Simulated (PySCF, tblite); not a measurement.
Isomers of C7H8FOP. Computed with GFN2-xTB (tblite): harmonic, unscaled wavenumbers at the GFN2-xTB geometry, gas phase. Errors from tens to a few hundred cm⁻¹ against measured bands are possible. Modes of hydrogen on phosphorus can be 10 to 20 % off. One conformer each.

Electronic energies: PBE0/pcSseg-1 single points on the GFN2-xTB geometries (PySCF, gas phase).

```json
{"SMILES": "C=CC1=C[P@@H](=O)C(F)=C1C", "electronic energy, lowest = 0 (kJ/mol)": "212.3"}
{"SMILES": "C#CC[P@@]1(=O)CCC=C1F", "electronic energy, lowest = 0 (kJ/mol)": "242.0"}
{"SMILES": "C[P@@H](=O)c1ccc(F)cc1", "electronic energy, lowest = 0 (kJ/mol)": "0.0"}
{"SMILES": "C=Cc1c(OC)c[pH]c1F", "electronic energy, lowest = 0 (kJ/mol)": "246.2"}
{"SMILES": "C#CP1CC(F)=C(OC)C1", "electronic energy, lowest = 0 (kJ/mol)": "331.6"}
```

Q: How do GFN2-xTB zero-point energies change the relative energies?

A: 
| SMILES | ZPE (kJ/mol) | of it from modes above 1550 cm⁻¹ | electronic (kJ/mol) | with ZPE, lowest = 0 (kJ/mol) | lowest mode (cm⁻¹) | rings |
| --- | --- | --- | --- | --- | --- | --- |
| C[P@@H](=O)c1ccc(F)cc1 | 341.0 | 160.7 | 0.0 | 0.0 | 47 | 1 |
| C=CC1=C[P@@H](=O)C(F)=C1C | 338.9 | 171.4 | 212.3 | 210.1 | 70 | 1 |
| C#CC[P@@]1(=O)CCC=C1F | 339.7 | 168.8 | 242.0 | 240.6 | 41 | 1 |
| C=Cc1c(OC)c[pH]c1F | 337.2 | 170.1 | 246.2 | 242.4 | 56 | 1 |
| C#CP1CC(F)=C(OC)C1 | 339.0 | 167.8 | 331.6 | 329.6 | 45 | 1 |

The zero-point energies span 3.8 kJ/mol, from `C=Cc1c(OC)c[pH]c1F` to `C[P@@H](=O)c1ccc(F)cc1`. The order is unchanged.

Q: And how do the electronic energies of GFN2-xTB itself compare?

A: `C[P@@H](=O)c1ccc(F)cc1` 0.0; `C=CC1=C[P@@H](=O)C(F)=C1C` 177.5; `C#CC[P@@]1(=O)CCC=C1F` 211.4; `C=Cc1c(OC)c[pH]c1F` 287.5; `C#CP1CC(F)=C(OC)C1` 356.6 kJ/mol, lowest = 0. Against the energies above, taken from the same isomer `C[P@@H](=O)c1ccc(F)cc1`, the largest difference is 41.3 kJ/mol.

Q: What do entropy and thermal enthalpy add at 298.15 K and 1 bar (rigid rotor, harmonic oscillator, one conformer each)?

A: 
| SMILES | point group | symmetry number | S (J/(mol K)) | H − H(0) (kJ/mol) | ZPE + H − H(0) − TS (kJ/mol) |
| --- | --- | --- | --- | --- | --- |
| C[P@@H](=O)c1ccc(F)cc1 | C1 | 1 | 414.7 | 28.84 | 246.2 |
| C=CC1=C[P@@H](=O)C(F)=C1C | C1 | 1 | 420.6 | 30.39 | 243.8 |
| C#CC[P@@]1(=O)CCC=C1F | C1 | 1 | 428.9 | 31.03 | 242.9 |
| C=Cc1c(OC)c[pH]c1F | C1 | 1 | 422.7 | 30.47 | 241.6 |
| C#CP1CC(F)=C(OC)C1 | C1 | 1 | 432.0 | 31.58 | 241.8 |

Wall time of the runs with 18 atoms in the input, where recorded: PBE0/pcSseg-1 NMR shielding in PySCF (5 runs), 42 s to 2.1 min each. They ran on one thread of Arm Neoverse V2 (where recorded). Each time covers all that its run computed. Some hosts were shared with other jobs, which can slow a run.
